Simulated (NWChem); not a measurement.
```csv
,SMILES,formula,geometry optimised at
A,[OH][W](=[S])(=[NH])[Cl],WNH2SOCl,PBE0/def2-SVP
B,[OH][Sn][SiH3],"SnSiH4O, singlet",PBE0/def2-SVP
C,[W](=[O])([CH3])(=[NH])[F],CH4FNOW,PBE0/def2-SVP
D,[Se]=[Ge],"GeSe, singlet",PBE0-D3(BJ)/def2-TZVP
```

Problem. Rank by dipole moment, lowest first, as NWChem gives it at OLYP/def2-SVP; def2 core potentials past Kr. Flexible species stand in one conformer each, which need not be the lowest.

Solution. B (0.76 D), D (1.47 D), C (1.92 D), A (3.51 D)
